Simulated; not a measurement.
All-electron atom: Bk+ in [Rn] 5f9 7s1. Calculated with a radial shooting solver on a logarithmic mesh with Libxc functionals: Dirac Kohn-Sham, BLYP, spin-unpolarised, spherical densities, finite nucleus; open shells are shared between the two j in proportion to 2j + 1; Fermi nuclear charge, rms radius 5.82 fm (estimated from 0.836 A^(1/3) + 0.57 fm).

Spin-orbit splittings of the eigenvalues, e(l+1/2) - e(l-1/2), with zeta = 2 splitting/(2l+1) and mean radii in bohr:

| shell | occ. | splitting (eV) | zeta (eV) | <r> j=l-1/2 | <r> j=l+1/2 |
|---|---|---|---|---|---|
| 2p | 6 | 4997 | 3332 | 0.04176 | 0.05270 |
| 3p | 6 | 1167 | 778.2 | 0.1271 | 0.1467 |
| 3d | 10 | 229.4 | 91.77 | 0.1260 | 0.1317 |
| 4p | 6 | 312.4 | 208.3 | 0.2909 | 0.3288 |
| 4d | 10 | 56.35 | 22.54 | 0.3234 | 0.3344 |
| 4f | 14 | 15.33 | 4.380 | 0.3190 | 0.3243 |
| 5p | 6 | 78.67 | 52.45 | 0.6218 | 0.7021 |
| 5d | 10 | 11.71 | 4.683 | 0.7741 | 0.8021 |
| 5f | 9 | 1.458 | 0.4166 | 1.220 | 1.271 |
| 6p | 6 | 12.12 | 8.077 | 1.491 | 1.765 |

Cost: the calculation behind this took 0.25 s (wall time) on one thread (processor not recorded).
